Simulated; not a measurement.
Reactions of Cl2FGeH4NSi, SMILES `F[SiH](Cl)[NH][GeH2][Cl]`.

Calculated with an electronic-structure code (gas phase, PBE0-D4/def2-TZVP geometries, no zero-point term in ΔE). CBS: MP2 limit from def2 TZ/QZ plus the TZ coupled-cluster correction, frozen cores. This one scheme is used for every species, atoms too. Functionals use def2-TZVPP. No spin–orbit coupling; open shells (•) take unrestricted orbitals. Spin–orbit coupling would lower the free atoms: a little for F. For Ge outer-core shells are correlated without core-valence functions, so the limit isn't a true one: a few kJ/mol of doubt a bond, and 10 to 20 or more in all where bonds break to atoms. Scalar relativity is left out up to krypton. Each species was taken in one conformer, which may not be the lowest. Close contacts that the SMILES don't draw, and that count in the energies: S···B 2.11 Å in `BCS[SiH](F)Cl`.

| reaction | PBE-D4 (kcal/mol) | ωB97X-V (kcal/mol) | HF/CBS(def2) (kcal/mol) |
| --- | --- | --- | --- |
| `F[SiH](Cl)[NH][GeH2][Cl]` + `BCS` → `BCS[SiH](F)Cl` + `[NH2][GeH2][Cl]` | -9.4 | -1.6 | 10.0 |
| `F[SiH](Cl)[NH][GeH2][Cl]` + `OC(F)(F)F` → `FC(F)(F)[O][GeH2][Cl]` + `N[SiH](F)Cl` | -3.0 | -4.0 | -5.1 |
| `F[SiH](Cl)[NH][GeH2][Cl]` → F• + `Cl[SiH][NH][GeH2][Cl]`• | 156.5 | 159.4 | 123.3 |
| `F[SiH](Cl)[NH][GeH2][Cl]` → `[NH][GeH2][Cl]`• + `F[SiH]Cl`• | 113.7 | 120.7 | 91.9 |
| `F[SiH](Cl)[NH][GeH2][Cl]` + H₂ → `F[SiH](Cl)[NH][GeH3]` + HCl | 15.4 | 15.0 | 12.7 |
| `F[SiH](Cl)[NH][GeH2][Cl]` + H–F → `[F][GeH2][Cl]` + `N[SiH](F)Cl` | -9.9 | -10.9 | -14.7 |
| `F[SiH](Cl)[NH][GeH2][Cl]` + `N=CS` → `S/C=[N]/[GeH2][Cl]` + `N[SiH](F)Cl` | 1.2 | 2.5 | 2.0 |
| `F[SiH](Cl)[NH][GeH2][Cl]` + `[SH][GeH3]` → `F[SiH](Cl)[S][GeH3]` + `[NH2][GeH2][Cl]` | -1.0 | 2.0 | 5.4 |
| `F[SiH](Cl)[NH][GeH2][Cl]` → `[Cl][GeH]` + `N[SiH](F)Cl` | 28.6 | 34.2 | 28.2 |
| `F[SiH](Cl)[NH][GeH2][Cl]` + `S[SiH2]Cl` → `F[SiH](Cl)S[SiH2]Cl` + `[NH2][GeH2][Cl]` | 0.5 | 3.6 | 7.0 |

Problem. Give the CCSD(T)/CBS values in the same order. (Estimate.)

Solution. The calculation gave: -2.9, -2.6, 162.2, 123.5, 15.0, -7.5, 2.5, 1.8, 32.6, 3.8 kcal/mol.

Largest T1 diagnostic: 0.014, for `N=CS`.

Wall-clock times of runs on species here (2 to 11 atoms): PBE-D4/def2-TZVPP single point (22 runs), 0.1 to 7.5 s each on 2 to 4 threads, plus one NVIDIA H100 GPU for 3 of the runs; wB97X-V/def2-TZVPP single point (22 runs), 0.15 to 31 s each on 2 to 4 threads, plus one NVIDIA H100 GPU for 3 of the runs; CCSD(T)/def2-TZVPP single point (22 runs), 0.1 s to 6.4 min each on 2 to 4 threads, plus one NVIDIA H100 GPU for 5 of the runs; PBE0-D4/def2-TZVP vibrational analysis (16 runs), 0.15 s to 4.2 min each on 2 to 4 threads. They ran on various AMD EPYC and Arm Neoverse processors (where recorded). Some hosts and some GPUs were shared, so the times are rough. The program was a development build.
